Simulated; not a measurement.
`B[Se][AlH][CH3]` + `F[SiH3]` → `B[Se][SiH2]F` + `[CH3][AlH2]`  (formal exchange of groups at the Se–Al bond)

Calculated with an electronic-structure code (gas phase, PBE0-D4/def2-TZVP geometries, no zero-point term in ΔE). CBS: MP2 limit from def2 TZ/QZ plus the TZ coupled-cluster correction, frozen cores. This one scheme is used for every species. Functionals use def2-TZVPP. B3LYP here is the variant with VWN-RPA as its local correlation; programs differ in this. For Se outer-core shells are correlated without core-valence functions, which leaves a few kJ/mol of doubt a bond. Scalar relativity is left out up to krypton. Each species was taken in one conformer, which may not be the lowest. Close contacts that the SMILES don't draw, and that count in the energies: H···Al 1.94 Å in `B[Se][AlH][CH3]`.

```
             level  ΔE (kJ/mol)  difference from CCSD(T)/CBS
            PBE-D4         72.0                         -1.5
         r2SCAN-D4         75.3                          1.8
           PBE0-D4         71.7                         -1.8
          B3LYP-D4         61.6                        -11.9
           ωB97X-V         64.5                         -9.0
           ωB97M-V         68.0                         -5.5
            B2PLYP         66.2                         -7.3
               PBE         71.5                         -2.0
            r2SCAN         75.0                          1.5
              PBE0         71.1                         -2.4
             B3LYP         61.0                        -12.5
     HF/def2-TZVPP         47.3                        -26.2
    MP2/def2-TZVPP         75.5                          2.0
SCS-MP2/def2-TZVPP         70.1                         -3.4
   CCSD/def2-TZVPP         68.4                         -5.1
CCSD(T)/def2-TZVPP         72.9                         -0.6
     HF/def2-QZVPP         47.2                        -26.3
    MP2/def2-QZVPP         75.8                          2.3
SCS-MP2/def2-QZVPP         70.3                         -3.2
      HF/CBS(def2)         47.2                        -26.3
     MP2/CBS(def2)         76.1                          2.6
    CCSD/CBS(def2)         69.1                         -4.4
       CCSD(T)/CBS         73.5                            0
```

Largest T1 diagnostic among the species: 0.014.

In def2-TZVPP, CCSD(T) changes the Hartree–Fock value by +25.6 kJ/mol (the triples alone add +4.4 kJ/mol) and MP2 changes it by +28.2 kJ/mol.

CCSD(T)/CBS has its own doubt, a few kJ/mol and more with outer-core shells, so smaller differences from it don't rank the levels.

Wall-clock times of runs on species here (5 to 10 atoms): PBE-D4/def2-TZVPP single point (4 runs), 0.65 to 2 s each on 2 to 4 threads; B3LYP-D4/def2-TZVPP single point (4 runs), 0.85 to 4 s each on 2 to 4 threads; wB97X-V/def2-TZVPP single point (4 runs), 2 to 7 s each on 2 to 4 threads; MP2/def2-QZVPP single point (2 runs), 9 to 18 s each on 4 threads; CCSD(T)/def2-TZVPP single point (4 runs), 1.4 s to 1.8 min each on 2 to 4 threads; CCSD(T)/def2-QZVPP single point (2 runs), 13 s to 6.2 min each on 2 threads. They ran on Arm Neoverse V2 or Intel Xeon Platinum 8581C (where recorded). Some hosts were shared, and the program was a development build.
